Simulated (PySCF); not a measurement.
Magnetic susceptibility: SMILES [SiH3]CSC, C2H8SSi

Cartesian coordinates in Å; atom numbers follow the order of the lines, from 1:
```xyz
12

C     2.3866    0.2747    0.3527
S     0.8703   -0.0881    1.2593
C    -0.3333   -0.0274   -0.0852
Si   -2.0776   -0.3984    0.5460
H     2.3454    1.2693   -0.1171
H     2.5877   -0.4883   -0.4148
H     3.2082    0.2642    1.0829
H    -0.0803   -0.7678   -0.8642
H    -0.3361    0.9703   -0.5583
H    -2.4834    0.6082    1.5710
H    -2.1297   -1.7630    1.1491
H    -3.0257   -0.3341   -0.6081
```

Level of theory: PySCF, GIAO KT2/aug-pcSseg-1 magnetisability, rotational g tensor and spin-rotation constants, non-relativistic, gas phase. Geometry: PBE0-D3(BJ)/def2-SVP.

**Question.** How diamagnetic is it, and how anisotropic?

**Answer.** Isotropic -1050 × 10⁻³⁰ J/T², or -63.3 × 10⁻⁶ cm³/mol; principal values -1097, -1045, -1009 × 10⁻³⁰ J/T², anisotropy 77 × 10⁻³⁰ J/T² (root of half the summed squared differences of the principal values). The susceptibility is in cgs units.

**Question.** Split it along the inertial axes a, b, c into diamagnetic and paramagnetic parts about the centre of mass, with the quadrupole moment.

**Answer.** 
| axis | χ (10⁻⁶ cm³/mol) | diamagnetic (10⁻⁶ cm³/mol) | paramagnetic (10⁻⁶ cm³/mol) | summed x² of all electrons (Å²) | quadrupole Θ (D Å) |
| --- | --- | --- | --- | --- | --- |
| a | -65.8 | -179.9 | 114.2 | 160.8 | +3.83 |
| b | -63.2 | -746.8 | 683.6 | 27.2 | -1.28 |
| c | -60.7 | -797.6 | 736.8 | 15.2 | -2.56 |

Anisotropies 2χaa − χbb − χcc = -7.6 and 2χbb − χaa − χcc = 0.0 × 10⁻⁶ cm³/mol. Θ is traceless in Buckingham's convention.

**Question.** And the rotational g tensor?

**Answer.** 
| axis | rotational constant (GHz) | g | nuclear part | electronic part |
| --- | --- | --- | --- | --- |
| a | 14.8657 | -0.0721 | 0.7252 | -0.7973 |
| b | 1.8801 | -0.0087 | 0.5951 | -0.6038 |
| c | 1.7406 | -0.0095 | 0.5930 | -0.6025 |

Asymmetric top; isotopes 12C, 1H, 32S, 28Si; no vibrational averaging.

Run time: the PySCF run behind this (12 atoms in its input) needed 26 s on one thread of Arm Neoverse V1, with a peak memory of 0.6 GiB. The host was shared with other jobs, which can slow a run.
